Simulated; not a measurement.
The numbers below are computed, except where a source is named.
All-electron atom: the roentgenium ion Rg4+ in [Rn] 5f(5/2: 6, 7/2: 7) 6d(3/2: 4, 5/2: 4) (not the ground configuration). Level of theory: Dirac Kohn-Sham, BLYP, spin-unpolarised, spherical densities, finite nucleus; Fermi nuclear charge, rms radius 6.05 fm (estimated from 0.836 A^(1/3) + 0.57 fm) (a radial shooting solver on a logarithmic mesh with Libxc functionals).

Unscreened Slater integrals over Kohn-Sham orbitals (eV). Large and small components are both included.

\begin{tabular}{lr}
integral & value \\ \hline
F0(6d5/2,6d5/2) & 15.175 \\
F2(6d5/2,6d5/2) & 8.2105 \\
F4(6d5/2,6d5/2) & 5.5610 \\
F0(6d5/2,6d3/2) & 15.574 \\
F2(6d5/2,6d3/2) & 8.3983 \\
G2(6d5/2,6d3/2) & 8.3551 \\
G4(6d5/2,6d3/2) & 5.6637 \\
F0(6d5/2,6p3/2) & 16.978 \\
F2(6d5/2,6p3/2) & 8.6645 \\
G1(6d5/2,6p3/2) & 10.100 \\
G3(6d5/2,6p3/2) & 6.3897 \\
F0(6d5/2,5f7/2) & 18.777 \\
F2(6d5/2,5f7/2) & 5.7695 \\
F4(6d5/2,5f7/2) & 2.9011 \\
G1(6d5/2,5f7/2) & 1.8988 \\
G3(6d5/2,5f7/2) & 1.7534 \\
G5(6d5/2,5f7/2) & 1.4299 \\
F0(6d3/2,6d3/2) & 16.017 \\
F2(6d3/2,6d3/2) & 8.6589 \\
F0(6d3/2,6p3/2) & 17.599 \\
F2(6d3/2,6p3/2) & 9.2072 \\
G1(6d3/2,6p3/2) & 11.197 \\
G3(6d3/2,6p3/2) & 7.0680 \\
F0(6d3/2,5f7/2) & 19.683 \\
F2(6d3/2,5f7/2) & 6.4009 \\
G3(6d3/2,5f7/2) & 2.0987 \\
G5(6d3/2,5f7/2) & 1.6931 \\
F0(6p3/2,6p3/2) & 19.934 \\
F2(6p3/2,6p3/2) & 10.953 \\
F0(6p3/2,5f7/2) & 23.497 \\
F2(6p3/2,5f7/2) & 9.2680 \\
G2(6p3/2,5f7/2) & 4.1315 \\
G4(6p3/2,5f7/2) & 3.3626 \\
F0(5f7/2,5f7/2) & 33.609 \\
F2(5f7/2,5f7/2) & 17.162 \\
F4(5f7/2,5f7/2) & 11.462 \\
F6(5f7/2,5f7/2) & 8.5280 \\
\end{tabular}

Run time: the calculation behind this took 0.28 s of wall time on one thread (processor not recorded).
